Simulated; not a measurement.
The numbers below are computed, except where a source is named.
Polarisability of the uranium ion U+, [Rn] 5f3 7s2, at imaginary frequency. Code: a radial shooting solver on a logarithmic mesh with Libxc functionals. Model: scalar-relativistic Kohn-Sham, PBE, spin-unpolarised, spherical densities, finite nucleus; Fermi nuclear charge, rms radius 5.8571 fm. Response by self-consistent Sternheimer equations with the Hartree and adiabatic LDA kernel, the relativistic mass of each level held fixed and spin-orbit coupling left out.

w (hartree)  alpha1(iw) (bohr^3)
0.00266                    80.32
0.0143                     79.88
0.0360                     77.55
0.0697                     70.93
0.118                      58.64
0.186                      43.13
0.280                      29.12
0.413                      19.07
0.605                      12.51
0.892                      8.136
1.35                       5.025
2.12                       2.811
3.59                       1.354
6.94                      0.5011
17.5                      0.1125

Static values: alpha1 = 80.33 bohr^3 (11.90 angstrom^3; uncoupled 160.2).

Time and hardware: the calculation behind this took 1 s (wall time) on one thread (processor not recorded).
